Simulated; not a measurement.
Input (SVWN5/def2-TZVP):

Input:
```yaml
crystal:
  periodic: [false, false, false]
  atoms:
    - {symbol: C, position_ang: [-0.00000000, -0.00000000, -1.94831721]}
    - {symbol: C, position_ang: [-0.00000000, -0.00000000, -0.64335194]}
    - {symbol: C, position_ang: [0.00000000, 0.00000000, 0.64335194]}
    - {symbol: C, position_ang: [0.00000000, 0.00000000, 1.94831721]}
basis:
  gaussian:
    orbitals: def2-TZVP
hamiltonian:
  xc: {name: SVWN5}
magnetization: {spin_polarized: true, initial_magnetization: 2}
relax: {f_tol: 0.003, max_steps: 100}
```

Output:

```
Functional definition: SVWN5
integrals: 0.03 GiB planned
720 factors; their error is unknown
mean field: 0.36 GiB planned
mean field evaluation 1: about -4096.7212 eV, gradient 3.1e1 eV
mean field evaluation 2: about -4089.7666 eV, gradient 4.7e1 eV
mean field evaluation 4: about -4101.3410 eV, gradient 2.6e0 eV
mean field evaluation 8: about -4101.3627 eV, gradient 3.2e-1 eV
mean field evaluation 16: about -4101.3630 eV, gradient 4.0e-5 eV
mean field evaluation 32: about -4100.6211 eV, gradient 2.0e-5 eV
mean field evaluation 64: about -4100.4635 eV, gradient 1.0e0 eV
mean field -4101.36296875 eV, -150.7223090981 hartree, gradient 8.0e-6 eV, S^2 2.007620; 9 other end points of the search recorded, 0 dependent functions left out
the calculation of the forces begins
reference -4101.36299820 eV, -150.7223101803 hartree; 13, 11 occupied and 111, 113 virtual orbitals, 720 factors
relax step   1: F+E_penalty+E_count = -4101.36296875 eV  Δ(F+E_penalty+E_count) = +0.000e0 eV  max|allowed force component| = 2.282e-1 eV/Å  Δτ_max = 0.0000 Å  (272 SCF iters, accepted)
these checks for a lower state are left out or cut short: starts, cluster_reference, orbital_swaps, neighbouring_geometries, increment
integrals: 0.03 GiB planned
720 factors; their error is unknown
mean field: 0.36 GiB planned
mean field evaluation 96: about -4101.3770 eV, gradient 8.4e-4 eV
mean field -4101.36407194 eV, -150.7223496392 hartree, gradient 6.2e-6 eV, S^2 2.007681; 0 other end points of the search recorded, 0 dependent functions left out
the calculation of the forces begins
reference -4101.36410139 eV, -150.7223507215 hartree; 13, 11 occupied and 111, 113 virtual orbitals, 720 factors
relax step   2: F+E_penalty+E_count = -4101.36407194 eV  Δ(F+E_penalty+E_count) = -1.103e-3 eV  max|allowed force component| = 5.672e-2 eV/Å  Δτ_max = 0.0040 Å  (37 SCF iters, accepted)
these checks for a lower state are left out or cut short: starts, cluster_reference, orbital_swaps, neighbouring_geometries, increment
integrals: 0.03 GiB planned
720 factors; their error is unknown
mean field: 0.36 GiB planned
mean field -4101.36413526 eV, -150.7223519664 hartree, gradient 1.4e-5 eV, S^2 2.007704; 0 other end points of the search recorded, 0 dependent functions left out
the calculation of the forces begins
reference -4101.36416471 eV, -150.7223530486 hartree; 13, 11 occupied and 111, 113 virtual orbitals, 720 factors
relax step   3: F+E_penalty+E_count = -4101.36413526 eV  Δ(F+E_penalty+E_count) = -6.333e-5 eV  max|allowed force component| = 1.924e-3 eV/Å  Δτ_max = 0.0012 Å  (38 SCF iters, accepted)
integrals: 0.03 GiB planned
720 factors; their error is unknown
mean field: 0.36 GiB planned
mean field evaluation 128: about -4101.3641 eV, gradient 7.9e-3 eV
mean field evaluation 160: about -4100.6040 eV, gradient 6.6e-6 eV
mean field evaluation 192: about -4100.5841 eV, gradient 5.8e0 eV
mean field -4101.36413526 eV, -150.7223519664 hartree, gradient 4.3e-6 eV, S^2 2.007704; 12 other end points of the search recorded, 0 dependent functions left out
the calculation of the forces begins
reference -4101.36416471 eV, -150.7223530486 hartree; 13, 11 occupied and 111, 113 virtual orbitals, 720 factors
Total energy: -4101.36416471 eV, -150.7223530486 hartree
Atom 0 at    -0.000000    -0.000000    -1.953549 Å, force    -0.000000    -0.000000    -0.000943 eV/Å
Atom 1 at     0.000000     0.000000    -0.644829 Å, force     0.000000     0.000000     0.001925 eV/Å
Atom 2 at     0.000000     0.000000     0.644829 Å, force     0.000000     0.000000    -0.001925 eV/Å
Atom 3 at    -0.000000    -0.000000     1.953549 Å, force    -0.000000    -0.000000     0.000943 eV/Å
Dipole moment:     0.000000    -0.000000    -0.000000 e Å
```
